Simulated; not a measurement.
Coulomb parameter of the 6d shell of the hassium ion Hs2+ in the model configuration [Rn] 5f14 6d3.5 7s1 7p1.5, as a second difference U = [E(n + 0.25) + E(n - 0.25) - 2 E(n)] / (0.25)^2 with all orbitals relaxed. "Bare": the charge of the atom changes with n. "Screened": the 7p shell takes up the change at fixed total charge, which measures U(6d,6d) + U(7p,7p) - 2 U(6d,7p). Calculated with a radial shooting solver on a logarithmic mesh with Libxc functionals: Dirac Kohn-Sham, LDA (Slater exchange, Perdew-Wang correlation), spin-unpolarised, spherical densities, point nucleus; open shells are shared between the two j in proportion to 2j + 1.

| case | configuration | E - E(n) (eV) |
|---|---|---|
| start | [Rn] 5f14 6d3.5 7s1 7p1.5 | 0.000 |
| bare +0.25 | [Rn] 5f14 6d3.75 7s1 7p1.5 | -6.552 |
| bare -0.25 | [Rn] 5f14 6d3.25 7s1 7p1.5 | 7.223 |
| screened +0.25 | [Rn] 5f14 6d3.75 7s1 7p1.25 | -2.646 |
| screened -0.25 | [Rn] 5f14 6d3.25 7s1 7p1.75 | 2.740 |

U(bare) = 10.726 eV, U(screened by 7p) = 1.516 eV, against the Slater integral F0(6d,6d) = 13.185 eV with frozen orbitals.

Timing: 5 timed runs behind this took 0.5 to 0.51 s of wall time each (median 0.5 s), on one thread (processor not recorded).
